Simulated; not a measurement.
A set of 12 reactions (substitution), with CCSD(T)/CBS values in kJ/mol:

```csv
reaction,ΔE
`OCS[SiH2]S` + `C[SeH]` → `C[Se]CO` + `S[SiH2]S`,-7.6
`O[SiH]([AlH2])CF` + `CCO` → `CCOCF` + `O[SiH2][AlH2]`,6.8
`[CH3][SbH][CH2]S` + NH₃ → `[CH3][SbH][CH2]N` + H₂S,37.3
`CCOC#N` + `OC(=S)S` → `CSC(O)=S` + `COC#N`,24.2
`BN=CF` + HCl → `B/N=C\Cl` + H–F,-5.0
`BC(C)[SiH2]S` + H–F → `BC(C)F` + `[SiH3]S`,101.6
`BCN=C=C` + H₂S → `C=C=NCS` + BH₃,58.5
`CC1(Cl)C[SiH2]1` + `C[O][GaH][OH]` → `C[O][GaH][O]C` + `ClC1C[SiH2]1`,76.3
`C[C]1(F)[NH][AlH]1` + CH₃SH → `CS[C]1(F)[NH][AlH]1` + CH₄,-8.4
`BOCCO` + NH₃ → `BOCN` + CH₃OH,22.1
`C[CH](C)[GeH3]` + HCl → `CC(C)Cl` + GeH₄,26.0
`CSSC` + `COB(O)OC` → `COB(OC)OC` + `CSS`,57.6
```

Program: an electronic-structure code. Geometries: PBE0-D4/def2-TZVP. ΔE: electronic, gas phase. CBS: MP2 limit from def2 TZ/QZ plus the TZ coupled-cluster correction, frozen cores. This one scheme is used for every species. Functionals use def2-TZVPP. B3LYP here is the variant with VWN-RPA as its local correlation; programs differ in this. Elements past krypton have def2 core potentials. For Ga, Ge, Sb, Se outer-core shells are correlated without core-valence functions, which leaves a few kJ/mol of doubt a bond. Scalar relativity is left out up to krypton. One conformer a species, not always the lowest.

(1) Give the mean, mean absolute and largest difference (level minus CCSD(T)/CBS, kJ/mol) for: r2SCAN-D4, PBE0-D4, B3LYP-D4, ωB97X-V, ωB97M-V, r2SCAN, PBE0, SCS-MP2/def2-TZVPP, CCSD/def2-TZVPP, CCSD(T)/def2-TZVPP, HF/def2-QZVPP, SCS-MP2/def2-QZVPP, MP2/CBS(def2), CCSD/CBS(def2). (Best estimate.)

The largest T1 diagnostic in the set is 0.017, for `OC(=S)S` (customary mark 0.02).

CCSD(T)/CBS is a level of theory with its own doubt, and the functionals carry their triple-zeta basis error, so these figures describe this set and don't rank the functionals.

Results:

(1) Computed: 
| level | mean | mean absolute | largest |
| --- | --- | --- | --- |
| r2SCAN-D4 | -2.4 | 5.2 | -11.0 |
| PBE0-D4 | -1.2 | 3.6 | -6.1 |
| B3LYP-D4 | -4.2 | 6.2 | -18.1 |
| ωB97X-V | -3.5 | 6.7 | -20.7 |
| ωB97M-V | -1.4 | 4.6 | 12.0 |
| r2SCAN | -2.8 | 5.5 | -14.0 |
| PBE0 | -2.4 | 5.3 | -12.9 |
| SCS-MP2/def2-TZVPP | -2.3 | 3.2 | -6.8 |
| CCSD/def2-TZVPP | -1.6 | 5.5 | -11.5 |
| CCSD(T)/def2-TZVPP | -1.2 | 3.3 | 6.1 |
| HF/def2-QZVPP | -8.4 | 16.6 | -53.2 |
| SCS-MP2/def2-QZVPP | -1.5 | 1.8 | -4.7 |
| MP2/CBS(def2) | 2.0 | 5.7 | 15.8 |
| CCSD/CBS(def2) | -0.4 | 2.3 | -6.6 |

Wall times of runs on species here (2 to 16 atoms): PBE0-D4/def2-TZVPP single point (44 runs), 0.15 to 10 s each on 2 to 4 threads, plus one NVIDIA H100 GPU for one of the runs; wB97X-V/def2-TZVPP single point (44 runs), 0.4 to 26 s each on 2 to 4 threads, plus one NVIDIA H100 GPU for one of the runs; MP2/def2-QZVPP single point (34 runs), 5.5 to 77 s each on 2 to 4 threads, plus one NVIDIA H100 GPU for 2 of the runs; PBE0-D4/def2-TZVP vibrational analysis (34 runs), 1.2 s to 12 min each on 2 to 4 threads, plus one NVIDIA H100 GPU for 2 of the runs. They ran on various AMD EPYC, Arm Neoverse and Intel Xeon processors (where recorded). Some hosts and some GPUs were shared with other jobs. The program was a development build.
